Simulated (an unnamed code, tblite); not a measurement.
Two members of one family (Series Co(CO)4X), computed with the unnamed code in the gas phase. Binding counts from free atoms in the multiplicity of their measured ground term, without zero-point energy. Singlets are spin-restricted. Names give formal oxidation states. The structures are stationary points that may keep the symmetry of their start. Remarks come from the PBE and PBE0 runs and from stability tests at other levels; not every state was tested.

First: Co(GeH3)(CO)4 (singlet, charge 0, r2SCAN-D4/def2-SVP geometry).

Cartesian coordinates in Å:
```
Co -0.3619 -0.2037 -0.4923
Ge 0.9946 0.5585 1.3520
H 0.7210 -0.3051 2.5950
H 0.6607 2.0248 1.6761
H 2.4842 0.4522 0.9852
C -1.3594 -0.7647 -1.8479
O -2.0041 -1.1279 -2.7230
C -1.6847 0.1994 0.6220
O -2.5467 0.4580 1.3384
C 0.5371 -1.7107 -0.2221
O 1.1160 -2.6896 -0.0539
C 0.4584 1.1250 -1.3378
O 0.9848 1.9838 -1.8919
```

| level | HOMO (eV) | LUMO (eV) | gap (eV) | binding per atom (eV) |
| --- | --- | --- | --- | --- |
| PBE-D4/def2-SVP | -6.34 | -2.38 | 3.96 | 5.18 |
| PBE-D4/def2-TZVP | -6.52 | -2.60 | 3.93 | 5.06 |
| r2SCAN-D4/def2-TZVP | -6.73 | -2.49 | 4.24 | 4.84 |
| PBE0-D4/def2-SVP | -7.61 | -1.22 | 6.39 | 4.75 |
| PBE0-D4/def2-TZVP | -7.73 | -1.38 | 6.35 | 4.69 |

Metal–donor distances: 1 × Ge 2.41 Å, 4 × C 1.77 to 1.78 Å. The relaxed triplet lies at 1.73 eV (PBE0-D4/def2-SVP) to 2.32 eV (PBE-D4/def2-SVP) from the singlet.

Second: Co(GeMe3)(CO)4 (singlet, charge 0, r2SCAN-D4/def2-SVP geometry).

Cartesian coordinates in Å:
```
Co -0.0357 -1.7410 -0.0483
Ge 0.0149 0.7156 0.0203
C -1.0717 1.3437 1.5242
C 1.8649 1.3177 0.2465
C -0.7088 1.4242 -1.6575
H -1.0538 2.4454 1.5460
H -0.6757 0.9691 2.4795
H -2.1165 1.0138 1.4190
H 2.2937 0.9289 1.1822
H 2.4918 0.9878 -0.5949
H 1.8836 2.4189 0.2858
H -0.1154 1.0815 -2.5177
H -1.7536 1.1112 -1.7980
H -0.6754 2.5263 -1.6256
C -0.0703 -3.5170 -0.0970
O -0.0917 -4.6644 -0.1277
C -1.7679 -1.4365 -0.2527
O -2.8953 -1.2437 -0.3858
C 0.6535 -1.5348 1.5689
O 1.1024 -1.4058 2.6231
C 1.0198 -1.4590 -1.4413
O 1.7072 -1.2820 -2.3492
```

**Question.** What does the change do? Estimate second minus first.

**Answer.** 
```csv
level,Δ HOMO (eV),Δ LUMO (eV),Δ gap (eV),Δ binding per atom (eV)
PBE-D4/def2-SVP,0.29,0.44,0.15,-0.29
PBE-D4/def2-TZVP,0.28,0.44,0.16,-0.25
r2SCAN-D4/def2-TZVP,0.29,0.44,0.16,-0.19
PBE0-D4/def2-SVP,0.30,0.32,0.02,-0.13
PBE0-D4/def2-TZVP,0.30,0.39,0.09,-0.12
```

Metal–donor distances: 1 × Ge 2.46 Å, 4 × C 1.77 to 1.78 Å. The relaxed triplet lies at 1.89 eV (HSE06-D4/def2-TZVP) to 2.40 eV (PBE-D4/def2-TZVP) from the singlet. Remarks: restricted SCF unstable in HF.

Cost, on AMD EPYC 7R13 or AMD EPYC 7R43: PBE-D4/def2-SVP single point in the unnamed code (4 runs), 1.6 to 14 s each on 2 to 4 threads, plus one NVIDIA H100 GPU for one of the runs; r2SCAN-D4/def2-SVP relaxation in the unnamed code (2 runs), 12 to 29 s each on 2 to 4 threads, plus one NVIDIA H100 GPU for one of the runs. Each time covers all that its run computed. The hosts and some GPUs were shared, so the times are rough. The unnamed code was a development build.
